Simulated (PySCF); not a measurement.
# Spinor energies of No⁵⁷⁺ (nobelium, charge +57)

Start: [Kr] 4d9; 4d3/2 filled at m_j = -3/2, -1/2, +1/2, +3/2; 4d5/2 filled at m_j = -3/2, -1/2, +1/2, +3/2, +5/2. Calculated with PySCF 2.14 in an even-tempered Gaussian basis (16 s from 9.6 bohr⁻², ratio 2.8; 14 p from 12 bohr⁻², ratio 2.8; 9 d from 12 bohr⁻², ratio 2.8; 3 f from 53 bohr⁻², ratio 3): generalised Hartree-Fock with the X2C-1e Hamiltonian and a Gaussian nucleus; one run each with spin-orbit coupling (SO) switched off, then screened by Boettger's factors.

```
spinor shell  electrons  ε, spin-free (eV)  ε, screened SO (eV)  weight of nominal j (screened SO)  rms radius, screened SO (bohr)
       1s1/2          2          -153323.8            -153167.2                              1.000                          0.0129
       2s1/2          2           -32526.2             -32476.0                              1.000                          0.0526
       2p1/2          2           -26623.0             -31513.2                              1.000                          0.0435
       2p3/2          4           -26623.0             -25038.2                              1.000                          0.0545
       3s1/2          2           -10775.7             -10759.1                              1.000                           0.134
       3p1/2          2            -9143.2             -10323.6                              1.000                           0.126
       3p3/2          4            -9143.2              -8743.8                              1.000                           0.147
       3d3/2          4            -7922.2              -8098.5                              1.000                           0.126
       3d5/2          6            -7922.2              -7795.7                              1.000                           0.131
       4s1/2          2            -4816.6              -4810.8                              1.000                           0.277
       4p1/2          2            -4227.0              -4618.4                              1.000                           0.272
       4p3/2          4            -4227.0              -4091.6                              1.000                           0.311
       4d3/2          4            -3750.8              -3808.6                              0.999                           0.292
       4d5/2          5            -3750.8              -3708.9                              0.999                           0.301
```

| quantity | spin-free | screened SO |
| --- | --- | --- |
| E (hartree) | -34087.91393 | -34267.89899 |
| M_J | 5/2 | 5/2 |
| ⟨J²⟩ | 8.750 | 8.750 |
| ⟨L²⟩ | 6.000 | 6.390 |
| ⟨S²⟩ | 0.750 | 1.140 |

Each row is a mean over spinors that exchange with the open shell spreads, by up to 21.233 eV (4p3/2).

Breit and QED terms are absent; they matter most for the inner s and p1/2 levels.

Densities and radii are taken from the X2C orbitals without a picture-change correction, which distorts them close to the nucleus.

Without spin-orbit coupling the j labels of p, d and f shells carry no meaning; the spin-free column gives the mean over the occupied spinors of each nl shell.
